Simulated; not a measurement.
Reactions of C$_{2}$H$_{6}$BrNSi (`N=C[SiH2]CBr`).

Calculated with an electronic-structure code (gas phase, PBE0-D4/def2-TZVP geometries, no zero-point term in ΔE). CBS: MP2 limit from def2 TZ/QZ plus the TZ coupled-cluster correction, frozen cores. This one scheme is used for every species. Functionals use def2-TZVPP. For Br outer-core shells are correlated without core-valence functions, which leaves a few kJ/mol of doubt a bond. Scalar relativity is left out up to krypton. Each species was taken in one conformer, which may not be the lowest.

| reaction | ωB97X-V (kJ/mol) | B2PLYP (kJ/mol) | CCSD(T)/CBS(def2) (kJ/mol) |
| --- | --- | --- | --- |
| `N=C[SiH2]CBr` + ethylene → `C=C[SiH2]C=N` + `CBr` | -5 | -8 | -3 |
| `N=C[SiH2]CBr` + `B[SiH2]C` → `B[SiH2]CBr` + `C[SiH2]C=N` | 0 | -2 | 0 |
| `N=C[SiH2]CBr` + H₂ → `N=C[SiH3]` + `CBr` | -25 | -31 | -19 |
| `N=C[SiH2]CBr` + NH₃ → `N=C[SiH2]N` + `CBr` | -54 | -58 | -50 |
| `N=C[SiH2]CBr` + H–F → `N=C[SiH2]F` + `CBr` | -139 | -147 | -132 |
| `N=C[SiH2]CBr` + `C=C[SiH2]N` → `N=C[SiH2][SiH2]N` + `C=CCBr` | 17 | 18 | 20 |
| `N=C[SiH2]CBr` + H₂O → `O[SiH2]CBr` + `C=N` | -103 | -109 | -100 |
| `N=C[SiH2]CBr` + BH₃ → `B[SiH2]CBr` + `C=N` | 8 | 9 | 9 |
| `N=C[SiH2]CBr` + HCl → `ClCBr` + `N=C[SiH3]` | 72 | 69 | 77 |
| `N=C[SiH2]CBr` + `BC(C)=N` → `B[SiH2]C=N` + `CC(=N)CBr` | 31 | 37 | 35 |

Largest T1 diagnostic: 0.015, for `BC(C)=N`.

Wall times of runs on species here (2 to 13 atoms): PBE0-D4/def2-TZVPP single point (25 runs), 0.05 to 6.5 s each; PBE0-D4/def2-TZVP vibrational analysis (20 runs), 0.15 s to 5.3 min each. They ran on 2 to 4 threads of various AMD EPYC, Arm Neoverse and Intel Xeon processors (where recorded). Some hosts were shared with other jobs. The program was a development build.
